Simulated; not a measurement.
Tc3+, 40 electrons, occupied as [Kr] 4d4. All-electron calculation, scalar-relativistic Kohn-Sham, SCAN, spin-polarised, spherical densities, finite nucleus; open shells are filled with parallel spins first (spin-orbit coupling, left out, can overturn this in heavy ions); meta-GGA in the generalised Kohn-Sham scheme; Fermi nuclear charge, rms radius 4.4112 fm. Program: a radial shooting solver on a logarithmic mesh with Libxc functionals.

Radial electron density D(r) = 4 pi r^2 rho(r):

| r (bohr) | D(r) (e/bohr) | spin D(r) |
|---|---|---|
| 0.002353 | 4.082 | -0.000184 |
| 0.003113 | 6.507 | -0.000292 |
| 0.004119 | 10.16 | -0.000455 |
| 0.00545 | 15.41 | -0.000688 |
| 0.007211 | 22.55 | -0.00100 |
| 0.009618 | 31.70 | -0.00141 |
| 0.01273 | 41.41 | -0.00186 |
| 0.01684 | 49.86 | -0.00231 |
| 0.02228 | 54.32 | -0.00278 |
| 0.02948 | 53.12 | -0.00341 |
| 0.039 | 48.31 | -0.00416 |
| 0.0516 | 46.55 | -0.00300 |
| 0.06883 | 53.97 | 0.0105 |
| 0.09107 | 65.33 | 0.0627 |
| 0.1205 | 66.03 | 0.195 |
| 0.1594 | 52.16 | 0.425 |
| 0.2109 | 42.73 | 0.664 |
| 0.2791 | 49.20 | 0.682 |
| 0.3693 | 50.49 | 0.339 |
| 0.4926 | 31.54 | -0.0222 |
| 0.6517 | 14.86 | 0.400 |
| 0.8623 | 12.44 | 1.81 |
| 1.141 | 11.75 | 3.05 |
| 1.51 | 6.736 | 2.75 |
| 1.997 | 2.348 | 1.46 |
| 2.643 | 0.5229 | 0.436 |
| 3.525 | 0.06307 | 0.0603 |
| 4.664 | 0.003492 | 0.00347 |

D(r) has 4 maxima, at r = 0.0241, 0.106, 0.330, 0.964 bohr, and minima at 0.0480, 0.213, 0.796 bohr, inside which lie 2.02, 11.10, 29.21 electrons.

Timing: the calculation behind this needed 0.19 s on one thread of Arm Neoverse V2. The host was shared with other jobs, which can slow a run.
